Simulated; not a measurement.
Reactions of `B[TeH]`.

Program: an electronic-structure code. Geometries: PBE0-D4/def2-TZVP. ΔE: electronic, gas phase. CCSD(T)/CBS is the MP2 limit (def2-TZVPP, def2-QZVPP) plus CCSD(T) − MP2 in def2-TZVPP, frozen cores. This one scheme is used for every species. Double bonds are as drawn, so ΔE can hold a change between cis and trans. DFT in def2-TZVPP. def2 core potentials past Kr. For Br, In, Se, Te outer-core shells are correlated without core-valence functions, which leaves a few kJ/mol of doubt a bond. Scalar relativity is left out up to krypton. One conformer a species, not always the lowest. Close contacts that the SMILES don't draw, and that count in the energies: Te···Al 2.86 Å in `[CH3][AlH][CH2][TeH]`.

```json
{"reaction": "`B[TeH]` + silanol → `O[SiH2][TeH]` + BH₃", "HF/CBS(def2) (kcal/mol)": "2.3", "B2PLYP (kcal/mol)": "5.4", "CCSD/CBS(def2) (kcal/mol)": "4.1", "CCSD(T)/CBS(def2) (kcal/mol)": "4.8"}
{"reaction": "`B[TeH]` + `[CH3][AlH][CH3]` → `[CH3][AlH][CH2][TeH]` + BH₃", "HF/CBS(def2) (kcal/mol)": "23.1", "B2PLYP (kcal/mol)": "23.8", "CCSD/CBS(def2) (kcal/mol)": "21.5", "CCSD(T)/CBS(def2) (kcal/mol)": "21.2"}
{"reaction": "`B[TeH]` + `[SiH3]CC=[Se]` → `BC[SiH3]` + `[Se]=C[TeH]`", "HF/CBS(def2) (kcal/mol)": "13.8", "B2PLYP (kcal/mol)": "11.3", "CCSD/CBS(def2) (kcal/mol)": "12.5", "CCSD(T)/CBS(def2) (kcal/mol)": "12.3"}
{"reaction": "`B[TeH]` + `[Br][InH2]` → `[InH2][BH][TeH]` + HBr", "HF/CBS(def2) (kcal/mol)": "42.6", "B2PLYP (kcal/mol)": "36.0", "CCSD/CBS(def2) (kcal/mol)": "35.0", "CCSD(T)/CBS(def2) (kcal/mol)": "34.1"}
{"reaction": "`B[TeH]` + `C=CN(C)[SiH3]` → `BN(C)C=C` + `[SiH3][TeH]`", "HF/CBS(def2) (kcal/mol)": "-20.9", "B2PLYP (kcal/mol)": "-20.3", "CCSD/CBS(def2) (kcal/mol)": "-20.7", "CCSD(T)/CBS(def2) (kcal/mol)": "-20.3"}
{"reaction": "`B[TeH]` + `O[SiH2]/C(O)=C/S` → `O/C([TeH])=C\\S` + `B[SiH2]O`", "HF/CBS(def2) (kcal/mol)": "36.4", "B2PLYP (kcal/mol)": "36.4", "CCSD/CBS(def2) (kcal/mol)": "35.4", "CCSD(T)/CBS(def2) (kcal/mol)": "35.7"}
{"reaction": "`B[TeH]` + `NBF` → `NB(F)[TeH]` + BH₃", "HF/CBS(def2) (kcal/mol)": "9.7", "B2PLYP (kcal/mol)": "12.8", "CCSD/CBS(def2) (kcal/mol)": "11.6", "CCSD(T)/CBS(def2) (kcal/mol)": "12.2"}
{"reaction": "`B[TeH]` + HBr → `BBr` + H₂Te", "HF/CBS(def2) (kcal/mol)": "-5.6", "B2PLYP (kcal/mol)": "-2.5", "CCSD/CBS(def2) (kcal/mol)": "-2.5", "CCSD(T)/CBS(def2) (kcal/mol)": "-1.8"}
{"reaction": "`B[TeH]` + `C/N=C/[SeH]` → `BC/N=C/[SeH]` + H₂Te", "HF/CBS(def2) (kcal/mol)": "15.8", "B2PLYP (kcal/mol)": "18.7", "CCSD/CBS(def2) (kcal/mol)": "18.4", "CCSD(T)/CBS(def2) (kcal/mol)": "19.4"}
{"reaction": "`B[TeH]` + `N[SiH](F)F` → `BN[SiH](F)F` + H₂Te", "HF/CBS(def2) (kcal/mol)": "-16.0", "B2PLYP (kcal/mol)": "-13.6", "CCSD/CBS(def2) (kcal/mol)": "-13.0", "CCSD(T)/CBS(def2) (kcal/mol)": "-12.4"}
```

Largest T1 diagnostic: 0.016, for `[InH2][BH][TeH]`.

Wall times of runs on species here (2 to 14 atoms): PBE0-D4/def2-TZVPP single point (26 runs), 0.25 to 3.7 s each on 2 to 4 threads, plus one NVIDIA H100 GPU for one of the runs; CCSD(T)/def2-QZVPP single point (8 runs), 3 s to 7.5 min each on 2 to 4 threads, plus one NVIDIA H100 GPU for one of the runs; MP2/def2-QZVPP single point (18 runs), 4.1 to 33 s each on 2 to 4 threads, plus one NVIDIA H100 GPU for one of the runs; PBE0-D4/def2-TZVP relaxation (26 runs), 1.4 to 48 s each on 2 to 4 threads, plus one NVIDIA H100 GPU for one of the runs; CCSD(T)/def2-TZVPP single point (26 runs), 0.75 s to 4.5 min each on 2 to 4 threads, plus one NVIDIA H100 GPU for 2 of the runs; PBE0-D4/def2-TZVP vibrational analysis (20 runs), 1.5 s to 3.8 min each on 2 to 4 threads. They ran on various AMD EPYC, Arm Neoverse and Intel Xeon processors (where recorded). Some hosts and some GPUs were shared, and the program was a development build.
